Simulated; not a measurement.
`S[SiH2]BCCl` + `O[SiH2]O` → `OBCCl` + `O[SiH2][SiH2]S`  (redistribution)

Gas-phase electronic energies from the program, PBE0-D4/def2-TZVP geometries. CCSD(T)/CBS is the MP2 limit (def2-TZVPP, def2-QZVPP) plus CCSD(T) − MP2 in def2-TZVPP, frozen cores. DFT in def2-TZVPP. One conformer a species, not always the lowest. Close contacts that the SMILES don't draw, and that count in the energies: Cl···B 2.14 Å in `S[SiH2]BCCl`.

`S[SiH2]BCCl`:

Z-matrix (Å, degrees):
```
Si
B 1 2.009
S 1 2.155 2 112.1
H 1 1.490 2 110.2 3 -114.2
H 1 1.489 2 113.1 3 125.2
Cl 2 2.137 1 108.7 3 -48.3
C 2 1.557 1 119.8 3 13.6
H 2 1.195 1 121.8 3 -172.2
H 3 1.344 1 94.6 2 60.0
H 7 1.086 2 121.2 1 163.1
H 7 1.087 2 120.4 1 8.8
```

`O[SiH2]O`:

```xyz
7

O     1.083   -0.481   -0.837
Si   -0.326    0.129   -0.254
O    -0.379    0.203    1.385
H     1.882    0.029   -0.695
H    -0.526    1.533   -0.679
H    -1.358   -0.789   -0.789
H    -0.376   -0.624    1.869
```

`OBCCl`:

```xyz
8

O     1.515    0.506   -0.607
B     0.566   -0.431   -0.479
C    -0.760   -0.179    0.335
Cl   -0.831    1.464    1.044
H     1.269    1.320   -0.142
H     0.742   -1.492   -1.007
H    -0.861   -0.892    1.156
H    -1.641   -0.297   -0.300
```

`O[SiH2][SiH2]S`:

Cartesian coordinates in Å:
```
O -0.713 1.082 -1.607
Si -0.970 -0.347 -0.821
Si 0.896 -0.695 0.555
S 1.342 1.262 1.355
H -0.197 1.727 -1.114
H -1.173 -1.394 -1.853
H -2.186 -0.294 0.042
H 2.122 -1.038 -0.210
H 0.707 -1.691 1.644
H 0.173 1.388 2.007
```

```json
{"species": "`S[SiH2]BCCl`", "PBE0-D4 energy (Eh)": "-1214.02727"}
{"species": "`O[SiH2]O`", "PBE0-D4 energy (Eh)": "-442.23737"}
{"species": "`OBCCl`", "PBE0-D4 energy (Eh)": "-600.59907"}
{"species": "`O[SiH2][SiH2]S`", "PBE0-D4 energy (Eh)": "-1055.68454"}
```

Task: Work out ΔE.

Result: ΔE = (-600.59907) + (-1055.68454) − (-1214.02727) − (-442.23737) = -0.01897 Eh = -11.9 kcal/mol. CCSD(T)/CBS gives -9.4 kcal/mol.

Largest T1 diagnostic among the species: 0.012.

In def2-TZVPP, CCSD(T) changes the Hartree–Fock value by +3.1 kcal/mol (the triples alone add +0.5 kcal/mol) and MP2 changes it by +5.2 kcal/mol. The D4 term adds +0.9 kcal/mol with B3LYP and +0.5 kcal/mol with PBE0; it sums over pairs of atoms, weighted by their polarisabilities, and B3LYP, whose exchange is more repulsive, gets the larger term.

B3LYP here is the variant with VWN-RPA as its local correlation; programs differ in this.

Wall times of runs on species here (7 to 11 atoms): PBE0-D4/def2-TZVPP single point (4 runs), 0.9 to 4.4 s each; MP2/def2-QZVPP single point (4 runs), 4.9 to 30 s each; PBE0-D4/def2-TZVP relaxation (4 runs), 6 to 45 s each; PBE0-D4/def2-TZVP vibrational analysis (3 runs), 27 s to 2.7 min each; CCSD(T)/def2-TZVPP single point (4 runs), 11 s to 6.3 min each. They ran on 2 to 4 threads of Arm Neoverse V1 or Arm Neoverse V2. The hosts were shared, so the times are rough. The program was a development build.
